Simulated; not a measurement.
Values are calculated unless marked as measured or tabulated.
All-electron atom: Bk IV in [Hg] 5f8 6p5 7p1 (not the ground configuration).

Level of theory: Dirac Kohn-Sham, PBEsol, spin-unpolarised, spherical densities, finite nucleus; open shells fill j = l - 1/2 first; Fermi nuclear charge, rms radius 5.82 fm (estimated from 0.836 A^(1/3) + 0.57 fm) (a radial shooting solver on a logarithmic mesh with Libxc functionals).

Energy parts (eV):
| part | energy |
|---|---|
| total | -875904.84 |
| kinetic | 1104292.39 |
| electron-nucleus | -2287272.96 |
| Hartree | 321221.28 |
| exchange-correlation | -14145.55 |

Orbitals (lengths in bohr, moments of r in powers of bohr; <r^-3> diverges for s and p1/2; r(max) is where P^2 peaks):
| orbital | occ. | eigenvalue (eV) | <r^-3> | <1/r> | <r^2> | r(max) |
|---|---|---|---|---|---|---|
| 1s1/2 | 2 | -131691.9 | - | 135.0 | 0.0002250 | 0.007364 |
| 2s1/2 | 2 | -25130.88 | - | 34.57 | 0.003283 | 0.04473 |
| 2p1/2 | 2 | -24313.69 | - | 34.60 | 0.002230 | 0.03138 |
| 2p3/2 | 4 | -19320.16 | 42890 | 24.23 | 0.003388 | 0.04099 |
| 3s1/2 | 2 | -6474.908 | - | 12.50 | 0.02128 | 0.1266 |
| 3p1/2 | 2 | -6094.233 | - | 12.42 | 0.01898 | 0.1167 |
| 3p3/2 | 4 | -4927.832 | 10890 | 9.675 | 0.02504 | 0.1357 |
| 3d3/2 | 4 | -4322.977 | 1949 | 9.581 | 0.01865 | 0.1038 |
| 3d5/2 | 6 | -4093.680 | 1452 | 9.058 | 0.02025 | 0.1088 |
| 4s1/2 | 2 | -1723.687 | - | 5.366 | 0.09758 | 0.2810 |
| 4p1/2 | 2 | -1547.805 | - | 5.262 | 0.09655 | 0.2762 |
| 4p3/2 | 4 | -1235.536 | 2959 | 4.317 | 0.1229 | 0.3124 |
| 4d3/2 | 4 | -955.5745 | 503.0 | 4.144 | 0.1205 | 0.2993 |
| 4d5/2 | 6 | -899.2359 | 363.8 | 3.959 | 0.1286 | 0.3095 |
| 4f5/2 | 6 | -530.3601 | 92.82 | 3.713 | 0.1186 | 0.2598 |
| 4f7/2 | 8 | -515.0303 | 86.23 | 3.643 | 0.1224 | 0.2642 |
| 5s1/2 | 2 | -416.8884 | - | 2.422 | 0.4052 | 0.5755 |
| 5p1/2 | 2 | -345.5240 | - | 2.311 | 0.4343 | 0.5885 |
| 5p3/2 | 4 | -266.7809 | 742.3 | 1.953 | 0.5532 | 0.6616 |
| 5d3/2 | 4 | -161.8490 | 107.0 | 1.734 | 0.6787 | 0.7050 |
| 5d5/2 | 6 | -150.1059 | 76.00 | 1.662 | 0.7281 | 0.7283 |
| 5f5/2 | 6 | -37.2432 | 10.22 | 1.166 | 1.536 | 0.8828 |
| 5f7/2 | 2 | -35.6385 | 9.250 | 1.136 | 1.619 | 0.9003 |
| 6s1/2 | 2 | -86.6914 | - | 1.026 | 1.913 | 1.207 |
| 6p1/2 | 2 | -65.0883 | - | 0.9199 | 2.332 | 1.305 |
| 6p3/2 | 3 | -51.6324 | 121.9 | 0.7756 | 3.100 | 1.497 |
| 7p1/2 | 1 | -20.4850 | - | 0.3730 | 12.86 | 3.160 |
| 7p3/2 | 0 | -18.0884 | 23.11 | 0.3326 | 15.96 | 3.565 |

The highest occupied level is 7p1/2 at -20.485 eV. The electron density at the nucleus is 9.439e+06 e/bohr^3. The density falls to 0.001 e/bohr^3 at r = 4.31 bohr.

Run time: the calculation behind this took 0.21 s of wall time on one thread (processor not recorded).
